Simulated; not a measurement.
Reactions of `OBN([SiH3])[SiH3]`.

Calculated with an electronic-structure code (gas phase, PBE0-D4/def2-TZVP geometries, no zero-point term in ΔE). CCSD(T)/CBS is the MP2 limit (def2-TZVPP, def2-QZVPP) plus CCSD(T) − MP2 in def2-TZVPP, frozen cores. This one scheme is used for every species. def2 core potentials past Kr. For Sb outer-core shells are correlated without core-valence functions, which leaves a few kJ/mol of doubt a bond. One conformer a species, not always the lowest.

Problem. Order these by ΔE at CCSD(T)/CBS, lowest first. (An estimate is asked.)
A. `OBN([SiH3])[SiH3]` + `NCS` → `OBNCS` + `[SiH3]N[SiH3]`
B. `OBN([SiH3])[SiH3]` + `OCF` → `OBOCF` + `[SiH3]N[SiH3]`
C. `OBN([SiH3])[SiH3]` + H₂ → `BO` + `[SiH3]N[SiH3]`
D. `OBN([SiH3])[SiH3]` + H₂ → `BN([SiH3])[SiH3]` + H₂O
E. `OBN([SiH3])[SiH3]` + `OCO` → `OCO[SiH3]` + `OBN[SiH3]`
F. `OBN([SiH3])[SiH3]` + `[OH][SbH2]` → `[SiH3][O][SbH2]` + `OBN[SiH3]`
G. `OBN([SiH3])[SiH3]` + CH₄ → `CBN([SiH3])[SiH3]` + H₂O

Solution. F (-11.9 kcal/mol), E (-6.0 kcal/mol), B (-4.0 kcal/mol), A (-1.9 kcal/mol), C (+22.8 kcal/mol), D (+26.0 kcal/mol), G (+32.1 kcal/mol).

Largest T1 diagnostic: 0.014, for `[OH][SbH2]`.

Wall times of runs on species here: PBE0-D4/def2-TZVP vibrational analysis (14 runs), 0.15 s to 3.5 min each. They ran on 2 to 4 threads of various AMD EPYC, Arm Neoverse and Intel Xeon processors (where recorded), plus one NVIDIA H100 GPU for one of the runs. Some shared hosts and GPUs; development build.
